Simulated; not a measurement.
Species: Lr85+. Configuration: [Ar] (the NIST ground configuration). Method: scalar-relativistic Kohn-Sham, exchange-only LDA, spin-polarised, spherical densities, point nucleus; computed with a radial shooting solver on a logarithmic mesh with Libxc functionals.

Normalised radial functions P(r) = r R(r), r in bohr:

```
   r/bohr * 2p, o 3s (the largest magnitude, 4.47, reaches the edge; | marks zero, & curves that meet)
 0.001277                             |*    o
 0.001572                             |*    o
 0.001952                             |*     o
 0.002422                             |*     o
 0.002982                             | *     o
 0.003701                             |  *    o
 0.004593                             |   *   o
 0.005656                             |    * o
 0.007019                             |     o*
 0.008711                             |    o   *
  0.01073                             | o         *
  0.01331                            o|              *
  0.01639                         o   |                 *
  0.02034                     o       |                     *
  0.02525                  o          |                        *
  0.03108                 o           |                          *
  0.03858                   o         |                          *
  0.04788                        o    |                        *
  0.05895                             | o                  *
  0.07316                             |          o   *
   0.0908                             |        *        o
   0.1118                             |    *              o
   0.1387                             | *              o
   0.1708                             |*          o
    0.212                             *     o
   0.2631                             * o
    0.324                             &
   0.4021                             &
```

2p: eigenvalue -31709 eV, 0 radial nodes, <r> = 0.0459 bohr, 90 % of the charge inside 0.0752 bohr. 3s: eigenvalue -14876.8 eV, 2 radial nodes at r = 0.0125, 0.0560 bohr, <r> = 0.118 bohr, 90 % of the charge inside 0.173 bohr.

The calculation behind this took 0.13 s on one thread (processor not recorded).
